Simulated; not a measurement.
InCl3 adduct: r2SCAN-D4/def2-TZVP single points on relaxed structures, gas phase. Core potentials for In, no spin–orbit coupling. Binding counts from free atoms in the multiplicity of their measured ground term, without zero-point energy. The structures are stationary points that may keep the symmetry of their start. Remarks come from the PBE and PBE0 runs and from stability tests at other levels; not every state was tested. HOMO above LUMO (over both spins in singlets and doublets, within one spin in higher multiplets; at PBE or PBE0), or a gap under 0.15 eV within one spin, warns that the state may not be the lowest or that an electron is smeared out.

```
                   species  atoms    state           geometry  HOMO (eV)  LUMO (eV)  gap (eV)  vertical triplet (eV)  binding per atom (eV)  point group (within 0.1 Å)                                                 remarks
     In(H2S)Cl3 (InH2SCl3)      7  singlet  B3LYP-D4/def2-SVP      -7.85      -3.10      4.75                   4.62                   2.72                          Cs  gap within one spin near zero at PBE or PBE0 (triplet)
  In(pzH)Cl3 (C3H4Cl3InN2)     13  singlet    PBE-D4/def2-SVP      -7.56      -2.62      4.94                   4.56                   4.06                          Cs  gap within one spin near zero at PBE or PBE0 (triplet)
In(SeMe2)Cl3 (C2H6Cl3InSe)     13  singlet  B3LYP-D4/def2-SVP      -7.36      -2.77      4.59                   4.45                   3.40                           –  gap within one spin near zero at PBE or PBE0 (triplet)
    In(py)Cl3 (C5H5Cl3InN)     15  singlet    PBE-D4/def2-SVP      -7.41      -3.29      4.12                   4.08                   4.39                          Cs  gap within one spin near zero at PBE or PBE0 (triplet)
```

(1) Estimate the rows for In(PMe3)Cl3 (C3H9Cl3InP) (singlet, PBE0-D4/def2-SVP geometry); In(IMe)Cl3 (C5H8Cl3InN2) (singlet, PBE-D4/def2-SVP geometry).

(1) 
| species | atoms | state | geometry | HOMO (eV) | LUMO (eV) | gap (eV) | vertical triplet (eV) | binding per atom (eV) | point group (within 0.1 Å) | remarks |
| --- | --- | --- | --- | --- | --- | --- | --- | --- | --- | --- |
| In(PMe3)Cl3 (C3H9Cl3InP) | 17 | singlet | PBE0-D4/def2-SVP | -7.05 | -2.06 | 4.99 | 4.80 | 3.61 | – | gap within one spin near zero at PBE or PBE0 (triplet) |
| In(IMe)Cl3 (C5H8Cl3InN2) | 19 | singlet | PBE-D4/def2-SVP | -7.01 | -2.11 | 4.90 | 4.41 | 4.11 | – | gap within one spin near zero at PBE or PBE0 (triplet) |

The gap (eV) runs from 4.12 (In(py)Cl3) to 4.99 (In(PMe3)Cl3). The vertical triplet (eV) runs from 4.08 (In(py)Cl3) to 4.80 (In(PMe3)Cl3).

Wall time of the runs, where recorded: B3LYP-D4/def2-SVP relaxation (2 runs, 7 to 13 atoms), 8 to 40 s each on 2 to 4 threads; PBE0-D4/def2-TZVP single point (6 runs, 7 to 19 atoms), 4 to 42 s each on 2 to 4 threads, plus one NVIDIA H100 GPU for one of the runs; r2SCAN-D4/def2-TZVP single point (12 runs, 7 to 19 atoms), 5.5 s to 2.7 min each on 2 to 4 threads, plus one NVIDIA H100 GPU for 2 of the runs; PBE-D4/def2-SVP relaxation (3 runs, 13 to 19 atoms), 22 s to 1.8 min each on 4 threads; PBE0-D4/def2-SVP relaxation (17 atoms), 86 s on 4 threads. They ran on 2 to 4 threads of various AMD EPYC, Arm Neoverse and Intel Xeon processors, plus one NVIDIA H100 GPU for 3 of the runs. The times give a sense of scale, and aren't a controlled comparison. The hosts and some GPUs were shared with other jobs. The program was a development build.
